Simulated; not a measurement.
Results of a calculation; reference values are marked as such.
Species: Db. Configuration: [Rn] 5f14 6d2 7s2 7f1 (not the ground configuration). Level of theory: scalar-relativistic Kohn-Sham, PBEsol, spin-polarised, spherical densities, finite nucleus; open shells are filled with parallel spins first (spin-orbit coupling, left out, can overturn this in heavy ions); Fermi nuclear charge, rms radius 5.96 fm (estimated from 0.836 A^(1/3) + 0.57 fm) (a radial shooting solver on a logarithmic mesh with Libxc functionals).

Normalised radial functions P(r) = r R(r), r in bohr:

```
   r/bohr * 7s down, o 6d up (the largest magnitude, 0.727, reaches the edge; | marks zero, & curves that meet)
0.0008483                             o*
 0.001246                             o *
 0.001829                             o *
 0.002685                             o *
 0.003941                             o *
 0.005787                             o *
 0.008496                             o*
  0.01247                             &
  0.01831                           * |o
  0.02688                          *  | o
  0.03947                           * |   o
  0.05795                             |*   o
  0.08508                             |   *o
   0.1249                             |&
   0.1834                      o *    |
   0.2692                       o    *|
   0.3953                             |     o *
   0.5803                             *           o
    0.852                 *         o |
    1.251        o                 *  |
    1.836  o                          |                 *
    2.696        o                    |                        *
    3.958                   o         |               *
    5.811                          o  |    *
    8.532                             o*
    12.53                             &
    18.39                             &
       27                             &
    39.64                             &
    58.19                             &
    85.44                             &
```

7s down: eigenvalue -11.556 eV, 6 radial nodes at r = 0.0118, 0.0505, 0.131, 0.283, 0.584, 1.32 bohr, <r> = 2.93 bohr, 90 % of the charge inside 4.24 bohr. 6d up: eigenvalue -9.980 eV, 3 radial nodes at r = 0.129, 0.335, 0.819 bohr, <r> = 2.27 bohr, 90 % of the charge inside 3.49 bohr.

Run time: the calculation behind this needed 0.7 s of wall time on one thread (processor not recorded).
